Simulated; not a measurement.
`C=[C](F)[SnH2][CH3]` + `C#CC` → `C=C(F)C#CC` + `[CH3][SnH3]`  (formal exchange of groups at a C–Sn bond)

Isolated molecules relaxed with PBE0-D4/def2-TZVP; ΔE leaves out vibrations. CCSD(T)/CBS is the MP2 limit (def2-TZVPP, def2-QZVPP) plus CCSD(T) − MP2 in def2-TZVPP, frozen cores. This one scheme is used for every species. Functionals use def2-TZVPP. B3LYP here is the variant with VWN-RPA as its local correlation; programs differ in this. def2 core potentials past Kr. For Sn outer-core shells are correlated without core-valence functions, which leaves a few kJ/mol of doubt a bond. One conformer a species, not always the lowest.

```tsv
level	ΔE (kJ/mol)	difference from CCSD(T)/CBS
r2SCAN-D4	-23.4	-20.6
PBE0-D4	-22.7	-19.9
B3LYP-D4	-18.5	-15.7
PBE	-26.4	-23.6
MP2/def2-TZVPP	-10.8	-8.0
SCS-MP2/def2-TZVPP	-10.1	-7.3
CCSD(T)/def2-TZVPP	-8.7	-5.9
MP2/def2-QZVPP	-7.2	-4.4
SCS-MP2/def2-QZVPP	-6.8	-4.0
MP2/CBS(def2)	-4.9	-2.1
CCSD(T)/CBS	-2.8	0
```

Largest T1 diagnostic among the species: 0.013.

The D4 term adds +4.1 kJ/mol with B3LYP and +2.3 kJ/mol with PBE0; it sums over pairs of atoms, weighted by their polarisabilities, and B3LYP, whose exchange is more repulsive, gets the larger term. In def2-TZVPP, CCSD(T) changes the Hartree–Fock value by +7.4 kJ/mol (the triples alone add −0.0 kJ/mol) and MP2 changes it by +5.4 kJ/mol.

CCSD(T)/CBS has its own doubt, a few kJ/mol and more with outer-core shells, so smaller differences from it don't rank the levels.

Wall-clock times of runs on species here (7 to 12 atoms): PBE0-D4/def2-TZVPP single point (4 runs), 0.75 to 6.5 s each; B3LYP-D4/def2-TZVPP single point (4 runs), 0.95 to 9.6 s each; PBE0-D4/def2-TZVP vibrational analysis (2 runs), 21 to 30 s each; CCSD(T)/def2-TZVPP single point (4 runs), 7 s to 9.9 min each. They ran on 2 to 4 threads of AMD EPYC or Arm Neoverse V1 (where recorded). Some hosts were shared, and the program was a development build.
